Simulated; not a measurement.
The geometry has C4v symmetry (within 0.05 Å) and had no frequency check at the DFT level, so a distortion to lower symmetry isn't ruled out.

B3LYP has the VWN-RPA correlation part, as in Gaussian. 

# chloroaluminium phthalocyanine (charge 0, multiplicity 1)

These are B3LYP-D3(BJ)/def2-SVP // PBE-D3(BJ)/def2-SVP run with values and carry that method's errors.

```yaml
HOMO: -5.33 eV
dipole_moment: 3.13 D
LUMO: -3.23 eV
HOMO–LUMO gap: 2.10 eV
vertical ionisation energy (Delta-SCF): 6.39 eV
vertical electron affinity (Delta-SCF): 2.14 eV
charge on the central atom (Mulliken): 0.94 e
total_energy: -2368.7922 Ha
```

Bonds (Å): Al1–N2 1.998, Al1–N16 1.998, Al1–N30 1.998, Al1–N44 1.998, Al1–Cl58 2.163, N2–C4 1.388, N2–C5 1.388, N3–C4 1.326, N3–C19 1.326, C4–C6 1.459, C5–C7 1.459, C5–N45 1.326, C6–C7 1.414, C6–C8 1.403, C7–C9 1.403, C8–C10 1.402, C8–H12 1.100, C9–C11 1.402, C9–H13 1.100, C10–C11 1.416, C10–H14 1.101, C11–H15 1.101, N16–C18 1.388, N16–C19 1.388, N17–C18 1.326, N17–C33 1.326, C18–C20 1.459, C19–C21 1.459, C20–C21 1.414, C20–C22 1.403, C21–C23 1.403, C22–C24 1.402, C22–H26 1.100, C23–C25 1.402, C23–H27 1.100, C24–C25 1.416, C24–H28 1.101, C25–H29 1.101, N30–C32 1.388, N30–C33 1.388, N31–C32 1.326, N31–C47 1.326, C32–C34 1.459, C33–C35 1.459, C34–C35 1.414, C34–C36 1.403, C35–C37 1.403, C36–C38 1.402, C36–H40 1.100, C37–C39 1.402, C37–H41 1.100, C38–C39 1.416, C38–H42 1.101, C39–H43 1.101, N44–C46 1.388, N44–C47 1.388, N45–C46 1.326, C46–C48 1.459, C47–C49 1.459, C48–C49 1.414, C48–C50 1.403, C49–C51 1.403, C50–C52 1.402, C50–H54 1.100, C51–C53 1.402, C51–H55 1.100, C52–C53 1.416, C52–H56 1.101, C53–H57 1.101. Bond angles (°): N2–Al1–N16 87.1, N2–Al1–N30 153.8, N2–Al1–N44 87.1, N2–Al1–Cl58 103.1, N16–Al1–N30 87.1, N16–Al1–N44 153.8, N16–Al1–Cl58 103.1, N30–Al1–N44 87.1, N30–Al1–Cl58 103.1, N44–Al1–Cl58 103.1, Al1–N2–C4 125.5, Al1–N2–C5 125.5, C4–N2–C5 107.6, C4–N3–C19 122.7, N2–C4–N3 127.4, N2–C4–C6 109.8, N3–C4–C6 122.8, N2–C5–C7 109.8, N2–C5–N45 127.4, C7–C5–N45 122.8, C4–C6–C7 106.4, C4–C6–C8 132.3, C7–C6–C8 121.3, C5–C7–C6 106.4, C5–C7–C9 132.3, C6–C7–C9 121.3, C6–C8–C10 117.5, C6–C8–H12 120.5, C10–C8–H12 122.1, C7–C9–C11 117.5, C7–C9–H13 120.5, C11–C9–H13 122.1, C8–C10–C11 121.3, C8–C10–H14 119.6, C11–C10–H14 119.2, C9–C11–C10 121.3, C9–C11–H15 119.6, C10–C11–H15 119.2, Al1–N16–C18 125.5, Al1–N16–C19 125.5, C18–N16–C19 107.6, C18–N17–C33 122.7, N16–C18–N17 127.4, N16–C18–C20 109.8, N17–C18–C20 122.8, N3–C19–N16 127.4, N3–C19–C21 122.8, N16–C19–C21 109.8, C18–C20–C21 106.4, C18–C20–C22 132.3, C21–C20–C22 121.3, C19–C21–C20 106.4, C19–C21–C23 132.3, C20–C21–C23 121.3, C20–C22–C24 117.5, C20–C22–H26 120.5, C24–C22–H26 122.1, C21–C23–C25 117.5, C21–C23–H27 120.5, C25–C23–H27 122.1, C22–C24–C25 121.3, C22–C24–H28 119.6, C25–C24–H28 119.2, C23–C25–C24 121.3, C23–C25–H29 119.6, C24–C25–H29 119.2, Al1–N30–C32 125.5, Al1–N30–C33 125.5, C32–N30–C33 107.6, C32–N31–C47 122.7, N30–C32–N31 127.4, N30–C32–C34 109.8, N31–C32–C34 122.8, N17–C33–N30 127.4, N17–C33–C35 122.8, N30–C33–C35 109.8, C32–C34–C35 106.4, C32–C34–C36 132.3, C35–C34–C36 121.3, C33–C35–C34 106.4, C33–C35–C37 132.3, C34–C35–C37 121.3, C34–C36–C38 117.5, C34–C36–H40 120.5, C38–C36–H40 122.1, C35–C37–C39 117.5, C35–C37–H41 120.5, C39–C37–H41 122.1, C36–C38–C39 121.3, C36–C38–H42 119.6, C39–C38–H42 119.2, C37–C39–C38 121.3, C37–C39–H43 119.6, C38–C39–H43 119.2, Al1–N44–C46 125.5, Al1–N44–C47 125.5, C46–N44–C47 107.6, C5–N45–C46 122.7, N44–C46–N45 127.4, N44–C46–C48 109.8, N45–C46–C48 122.8, N31–C47–N44 127.4, N31–C47–C49 122.8, N44–C47–C49 109.8, C46–C48–C49 106.4, C46–C48–C50 132.3, C49–C48–C50 121.3, C47–C49–C48 106.4, C47–C49–C51 132.3, C48–C49–C51 121.3, C48–C50–C52 117.5, C48–C50–H54 120.5, C52–C50–H54 122.1, C49–C51–C53 117.5, C49–C51–H55 120.5, C53–C51–H55 122.1, C50–C52–C53 121.3, C50–C52–H56 119.6, C53–C52–H56 119.2, C51–C53–C52 121.3, C51–C53–H57 119.6, C52–C53–H57 119.2.
Charge 0, spin multiplicity 1.
